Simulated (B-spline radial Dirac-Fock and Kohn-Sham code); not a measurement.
## Electron momentum distribution of Ds³⁶⁺: Compton profiles

System: the Ds³⁶⁺ ion in the configuration 1s2 2s2 2p6 3s2 3p6 3d10 4s2 4p6 4d10 4f14 5s2 5p6 5d6 (predicted ground configuration).

Calculated with a radial B-spline solver, using the impulse approximation on Dirac-Fock densities. pz is in atomic units of momentum; subshell profiles are per electron, for a selection of subshells; open shells are spread over both j values by their weights.

| pz | J total | J 3s1/2 | J 3d3/2 | J 3d5/2 | J 5d5/2 |
| --- | --- | --- | --- | --- | --- |
| 0 | 3.439 | 0.0440 | 0.0193 | 0.0202 | 0.0857 |
| 0.4 | 3.431 | 0.0440 | 0.0193 | 0.0202 | 0.0857 |
| 0.5 | 3.427 | 0.0439 | 0.0193 | 0.0202 | 0.0857 |
| 0.6 | 3.422 | 0.0439 | 0.0193 | 0.0202 | 0.0857 |
| 0.8 | 3.408 | 0.0438 | 0.0193 | 0.0202 | 0.0857 |
| 1 | 3.391 | 0.0436 | 0.0193 | 0.0202 | 0.0857 |
| 1.2 | 3.369 | 0.0434 | 0.0193 | 0.0202 | 0.0856 |
| 1.4 | 3.342 | 0.0432 | 0.0193 | 0.0202 | 0.0855 |
| 1.6 | 3.311 | 0.0430 | 0.0193 | 0.0202 | 0.0854 |
| 1.8 | 3.275 | 0.0427 | 0.0193 | 0.0202 | 0.0851 |
| 2 | 3.234 | 0.0424 | 0.0193 | 0.0202 | 0.0847 |
| 2.5 | 3.109 | 0.0415 | 0.0193 | 0.0202 | 0.0828 |
| 3 | 2.958 | 0.0404 | 0.0193 | 0.0202 | 0.0788 |
| 4 | 2.605 | 0.0378 | 0.0192 | 0.0202 | 0.0638 |
| 5 | 2.258 | 0.0348 | 0.0192 | 0.0202 | 0.0431 |
| 7 | 1.757 | 0.0278 | 0.0192 | 0.0201 | 0.0130 |
| 10 | 1.271 | 0.0176 | 0.0188 | 0.0196 | 0.00698 |
| 15 | 0.6897 | 0.00672 | 0.0167 | 0.0171 | 0.00277 |
| 20 | 0.4078 | 0.00355 | 0.0129 | 0.0127 | 0.000696 |
| 30 | 0.1736 | 0.00309 | 0.00559 | 0.00506 | 0.000512 |
| 40 | 0.08733 | 0.00173 | 0.00199 | 0.00165 | 0.000217 |
| 60 | 0.03001 | 0.000232 | 0.000253 | 0.000177 | 2.49e-05 |
| 100 | 0.007806 | 9.35e-05 | 9.21e-06 | 4.67e-06 | < 1e-6 |

J(0) = 3.439. The 5p3/2 subshell gives the largest part, 13 %.

Mean momentum ⟨p⟩ by subshell (a.u.): 1s1/2 167, 2s1/2 58.9, 2p1/2 75.1, 2p3/2 51.2, 3s1/2 27.7, 3p1/2 32.9, 3p3/2 25.8, 3d3/2 30.9, 3d5/2 29.3, 4s1/2 15.0, 4p1/2 16.9, 4p3/2 14.2, 4d3/2 16.0, 4d5/2 15.4, 4f5/2 17.2, 4f7/2 16.9, 5s1/2 8.62, 5p1/2 9.40, 5p3/2 8.28, 5d3/2 8.99, 5d5/2 8.71.
